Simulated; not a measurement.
`C/C(F)=[CH]/[GeH3]` + `O[AsH2]` → `O[AsH][GeH3]` + `C=C(C)F` at 700 K and 1 bar (ligand exchange at a Ge–C bond).

Isolated molecules relaxed with PBE0-D4/def2-TZVP; ΔE leaves out vibrations. CBS: MP2 limit from def2 TZ/QZ plus the TZ coupled-cluster correction, frozen cores. For As, Ge outer-core shells are correlated without core-valence functions, which leaves a few kJ/mol of doubt a bond. Scalar relativity is left out up to krypton. Each species was taken in one conformer, which may not be the lowest.

```json
{"species": "`C/C(F)=[CH]/[GeH3]`", "CCSD(T)/CBS energy (Eh)": "-2294.24476", "H − E (kJ/mol)": "309.4", "S (J/(mol·K))": "485.8"}
{"species": "`O[AsH2]`", "CCSD(T)/CBS energy (Eh)": "-2311.97217", "H − E (kJ/mol)": "115.9", "S (J/(mol·K))": "321.3"}
{"species": "`O[AsH][GeH3]`", "CCSD(T)/CBS energy (Eh)": "-4389.29663", "H − E (kJ/mol)": "185.5", "S (J/(mol·K))": "439.5"}
{"species": "`C=C(C)F`", "CCSD(T)/CBS energy (Eh)": "-216.93493", "H − E (kJ/mol)": "246.0", "S (J/(mol·K))": "368.3"}
```

H − E and S are ideal-gas, rigid-rotor, harmonic terms from PBE0-D4/def2-TZVP, for one conformer and one mirror image of each species. 1 Eh = 2625.50 kJ/mol, R = 8.31446 J/(mol·K).

**Question.** By hand: ΔE, ΔH, ΔS and ΔG.

**Answer.** ΔE = (-4389.29663) + (-216.93493) − (-2294.24476) − (-2311.97217) = -0.01463 Eh = -38.4 kJ/mol. Δ(H − E) = 185.5 + 246.0 − 309.4 − 115.9 = 6.2, so ΔH = -32.2 kJ/mol. ΔS = 439.5 + 368.3 − 485.8 − 321.3 = 0.7 J/(mol·K). ΔG = -32.2 − 700 × (0.7)/1000 = -32.7 kJ/mol.

**Question.** By hand: the equilibrium constant, and the temperature at which ΔG would vanish if ΔH and ΔS stayed fixed.

**Answer.** log₁₀ K = −ΔG/(RT ln 10) = 2.4. ΔH and −TΔS have one sign here, so there is no such temperature.

The number of gas molecules stays the same, so ΔS is small and ΔH decides. A doubt of 5 kJ/mol in ΔE shifts log₁₀ K by 0.4 here. Other conformers and mirror images would add mixing entropy, several J/(mol·K) or more a flexible species. Modes under 60 cm⁻¹, often nearly free rotors, make the harmonic entropy too high. These are equilibria of isolated gas molecules and say nothing of rates. Largest T1 diagnostic: 0.012 (customary marks: 0.02 for closed shells, 0.045 for open ones).

ΔS is within the doubt of such terms, so its sign, and with it that verdict, could turn.

Wall times of runs on species here (5 to 12 atoms): PBE0-D4/def2-TZVP relaxation (4 runs), 8 s to 2.2 min each; PBE0-D4/def2-TZVP vibrational analysis (4 runs), 28 s to 3.8 min each. They ran on 2 to 4 threads of Arm Neoverse V1 (where recorded). Some hosts were shared, so the times are rough. The program was a development build.
